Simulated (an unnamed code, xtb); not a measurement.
Molecule: CH$_{4}$Al, charge 1, multiplicity 1. It need not be the lowest isomer of its formula. SMILES: [CH3][AlH+]

Atoms: Al1, C2, H3, H4, H5, H6. Bonds: Al1-C2, Al1-H6, C2-H3, C2-H4, C2-H5.

Optimised bond lengths (Å) and angles (degrees) at several levels: GFN2-xTB with xtb; HF/def2-TZVP with the unnamed code; r2SCAN/def2-TZVP with the unnamed code; PBE0/def2-TZVP with the unnamed code; MP2/def2-TZVP with the unnamed code.

```
coordinate  GFN2-xTB  HF/def2-TZVP  r2SCAN/def2-TZVP  PBE0/def2-TZVP  MP2/def2-TZVP
----------  --------  ------------  ----------------  --------------  -------------
Al1-C2         1.941         1.914             1.896           1.899          1.902
Al1-H6         1.546         1.543             1.557           1.558          1.548
C2-H3          1.103         1.085             1.094           1.094          1.093
C2-Al1-H6      179.9         180.0             180.0           180.0          180.0
Al1-C2-H3      110.4         110.1             110.4           110.1          110.2
```
